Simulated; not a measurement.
One change: `[OH][Zr]([OH])([OH])[Br]` becomes `C[Se][Zr]([OH])([OH])[OH]`.

PBE0-D4/def2-TZVP geometries, multiplicity 1. Each molecule was computed in one conformer, which needn't be the lowest.

Elements past krypton have def2 core potentials. Scalar relativity is left out up to krypton. Spin–orbit coupling is left out; it splits and shifts lone-pair levels of the heavy atoms by tenths of an eV.

```csv
property,`[OH][Zr]([OH])([OH])[Br]`
HOMO energy (PBE0/def2-TZVPP) / eV,-7.98
HOMO–LUMO gap (PBE0/def2-TZVPP) / eV,7.66
HOMO energy (ωB97M-V/def2-TZVPP) / eV,-10.18
HOMO–LUMO gap (B3LYP/def2-TZVPP) / eV,7.11
HOMO–LUMO gap (PBE/def2-TZVPP) / eV,5.49
zero-point energy (PBE0-D4/def2-TZVP) / kJ/mol,98.9
```

(1) Give the same properties after the change, and the shifts. (An estimate is asked.)

Answers

(1) Computed: 
```csv
property,`C[Se][Zr]([OH])([OH])[OH]`,shift
HOMO energy (PBE0/def2-TZVPP) / eV,-6.10,1.88
HOMO–LUMO gap (PBE0/def2-TZVPP) / eV,5.50,-2.16
HOMO energy (ωB97M-V/def2-TZVPP) / eV,-8.19,1.99
HOMO–LUMO gap (B3LYP/def2-TZVPP) / eV,5.06,-2.05
HOMO–LUMO gap (PBE/def2-TZVPP) / eV,3.55,-1.94
zero-point energy (PBE0-D4/def2-TZVP) / kJ/mol,196.1,97.2
```

With PBE0 the HOMO rises by 1.88 eV and the LUMO falls by 0.28 eV, so the gap narrows by about 2.16 eV. PBE moves the HOMO by 1.69 eV and ωB97M-V by 1.99 eV. The zero-point energy changes by 97.2 kJ/mol with +12 modes.

B3LYP here is the variant with VWN-RPA as its local correlation; programs differ in this.

Positive LUMOs are unbound, so they and the gaps depend on the basis.

Wall times of runs on species here (8 to 12 atoms): PBE0-D4/def2-TZVPP single point (2 runs), 4.6 to 7 s each on 2 to 4 threads, plus one NVIDIA H100 GPU for one of the runs; PBE0-D4/def2-TZVP vibrational analysis (2 runs), 2.8 to 3.1 min each on 2 to 4 threads, plus one NVIDIA H100 GPU for one of the runs. They ran on AMD EPYC 7R13 or Arm Neoverse V1. The hosts and some GPUs were shared, so the times are rough. The program was a development build.
